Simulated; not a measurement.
The numbers below are computed, except where a source is named.
All-electron atom: Pm4+ in [Xe] 4f3. Level of theory: scalar-relativistic Kohn-Sham, Wu-Cohen GGA, spin-polarised, spherical densities, finite nucleus; open shells are filled with parallel spins first (spin-orbit coupling, left out, can overturn this in heavy ions); Fermi nuclear charge, rms radius 4.962 fm (a radial shooting solver on a logarithmic mesh with Libxc functionals).

Local quantities along the radius. ELF = 1/(1 + alpha^2) is the electron localisation function; alpha = (tau - tau_W)/tau_unif compares the Pauli kinetic energy density with that of the uniform gas (summed over spins); r v_xc is r times the local exchange-correlation potential of spin up (hartree bohr). tau is taken from the large components.

r (bohr),ELF,alpha,r v_xc
0.001637,0.999,0.02531,-0.1344
0.002165,0.999,0.02723,-0.1590
0.002842,0.999,0.03037,-0.1891
0.003761,0.999,0.03562,-0.2269
0.004976,0.998,0.04437,-0.2718
0.006531,0.997,0.05898,-0.3213
0.008642,0.993,0.08668,-0.3759
0.01134,0.981,0.1404,-0.4285
0.01501,0.936,0.2617,-0.4767
0.0197,0.781,0.5302,-0.5132
0.02607,0.471,1.059,-0.5423
0.03421,0.325,1.442,-0.5739
0.04527,0.463,1.076,-0.6672
0.05942,0.694,0.6635,-0.8032
0.07862,0.728,0.6111,-0.8879
0.1032,0.492,1.015,-0.9005
0.1365,0.344,1.382,-0.9238
0.1807,0.617,0.7878,-1.122
0.2371,0.749,0.5784,-1.211
0.3138,0.409,1.203,-1.091
0.4118,0.261,1.683,-1.051
0.5449,0.711,0.6382,-1.324
0.7153,0.662,0.7151,-1.317
0.9464,0.318,1.465,-1.143
1.242,0.461,1.082,-1.115
1.644,0.751,0.5760,-1.070
2.157,0.632,0.7627,-0.8332
2.854,0.167,2.233,-0.5100
3.747,0.006,12.66,-0.3115
4.957,0.000,186.3,-0.08856

On this mesh the ELF has minima near r = 0.034, 0.14, 0.36, 1.1 bohr, which separate the shells, and maxima near 0.069 (0.74), 0.24 (0.75), 0.62 (0.74), 1.6 (0.75).

Self-consistent cycle (total energy in hartree, residual of the potential): 1: -10005.57067, 1e+01; 2: -10013.62592, 7e+00; 3: -10016.12633, 5e-01; 4: -10016.11739, 5e-01; 5: -10016.14609, 7e-02; 6: -10016.14920, 7e-03; 7: -10016.14922, 1e-03; 8: -10016.14923, 2e-04; 9: -10016.14923, 7e-05; 10: -10016.14923, 6e-06; 11: -10016.14923, 3e-06; 12: -10016.14923, 2e-06; 13: -10016.14923, 1e-08; 14: -10016.14923, 6e-09.

Cost: the calculation behind this took 0.38 s on one thread of Intel Xeon Platinum 8259CL. The host was shared with other jobs, which can slow a run.
